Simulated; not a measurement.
The numbers below are computed, except where a source is named.
Q: Coulomb parameter of the 6d shell of the bohrium ion Bh+ in the model configuration [Rn] 5f14 6d5 7s1, as a second difference U = [E(n + 0.25) + E(n - 0.25) - 2 E(n)] / (0.25)^2 with all orbitals relaxed. "Bare": the charge of the atom changes with n. "Screened": the 7s shell takes up the change at fixed total charge, which measures U(6d,6d) + U(7s,7s) - 2 U(6d,7s). Code: a radial shooting solver on a logarithmic mesh with Libxc functionals. Model: scalar-relativistic Kohn-Sham, PBE, spin-unpolarised, spherical densities, point nucleus. Estimate both.

A: U(bare) = 8.983 eV, U(screened by 7s) = 0.340 eV, against the Slater integral F0(6d,6d) = 11.781 eV with frozen orbitals.

Run times: 5 timed runs behind this needed 0.16 s of wall time each, on one thread (processor not recorded).
